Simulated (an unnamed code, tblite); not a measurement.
Series SnMe3X: gap (eV) at several levels, gas phase, relaxed structures; the unnamed code, xTB through tblite. Core potentials for Sn in the def2 sets, no spin–orbit coupling. The structures are stationary points that may keep the symmetry of their start.

```csv
species,state,geometry,GFN1-xTB,PBE-D4/def2-SVP,PBE-D4/def2-TZVP,r2SCAN-D4/def2-TZVP,PBE0-D4/def2-SVP,PBE0-D4/def2-TZVP
Sn(NH2)Me3 (C3H11NSn),singlet,PBE0-D4/def2-SVP,4.50,5.01,4.87,5.66,7.36,7.07
Sn(OAc)Me3 (C5H12O2Sn),singlet,r2SCAN-D4/def2-SVP,5.00,5.39,5.38,5.99,8.11,7.80
Sn(NMe2)Me3 (C5H15NSn),singlet,PBE0-D4/def2-SVP,3.66,4.19,3.91,4.63,6.41,6.01
Sn(tBu)Me3 (C7H18Sn),singlet,PBE-D4/def2-SVP,4.81,5.55,5.16,5.83,7.54,7.03
```

Q: Estimate the rows for Sn(SH)Me3 (C3H10SSn) (singlet, PBE-D4/def2-SVP geometry); SnMe3(OiPr) (C6H16OSn) (singlet, r2SCAN-D4/def2-SVP geometry).

A: 
```csv
species,state,geometry,GFN1-xTB,PBE-D4/def2-SVP,PBE-D4/def2-TZVP,r2SCAN-D4/def2-TZVP,PBE0-D4/def2-SVP,PBE0-D4/def2-TZVP
Sn(SH)Me3 (C3H10SSn),singlet,PBE-D4/def2-SVP,4.07,4.80,4.69,5.28,6.99,6.80
SnMe3(OiPr) (C6H16OSn),singlet,r2SCAN-D4/def2-SVP,4.99,5.09,4.88,5.64,7.55,7.21
```

Over the 6 species that have every level, the mean is 4.50 at GFN1-xTB, 5.00 at PBE-D4/def2-SVP, 4.82 at PBE-D4/def2-TZVP, 5.50 at r2SCAN-D4/def2-TZVP, 7.33 at PBE0-D4/def2-SVP, 6.99 at PBE0-D4/def2-TZVP. Orbital gaps grow with the share of exact exchange and aren't one observable across functionals.
